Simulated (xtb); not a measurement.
System: ethenyl(trihydroxy)silane, C$_{2}$H$_{6}$O$_{3}$Si, net charge 0, singlet state. SMILES: [Si](O)(O)(O)C=C

Atoms: C1, C2, Si3, O4, O5, O6, H7, H8, H9, H10, H11, H12. Bonds: C1-C2, C1-H7, C1-H8, C2-Si3, C2-H9, Si3-O4, Si3-O5, Si3-O6, O4-H10, O5-H11, O6-H12.

Optimised bond lengths (Å) and angles (degrees) at several levels: GFN-FF with xtb; GFN1-xTB with xtb; GFN2-xTB with xtb.

```tsv
coordinate	GFN-FF	GFN1-xTB	GFN2-xTB
C1-C2	1.309	1.332	1.323
C1-H7	1.073	1.084	1.078
C2-Si3	1.838	1.908	1.889
C2-H9	1.072	1.093	1.084
Si3-O4	1.657	1.606	1.627
Si3-O5	1.657	1.609	1.629
Si3-O6	1.655	1.607	1.628
O4-H10	0.975	0.943	0.952
C2-C1-H7	120.8	122.6	121.4
C2-C1-H8	121.9	122.7	122.8
H7-C1-H8	117.3	114.6	115.8
C1-C2-Si3	119.5	126.7	125.1
C1-C2-H9	123.1	115.3	117.7
```
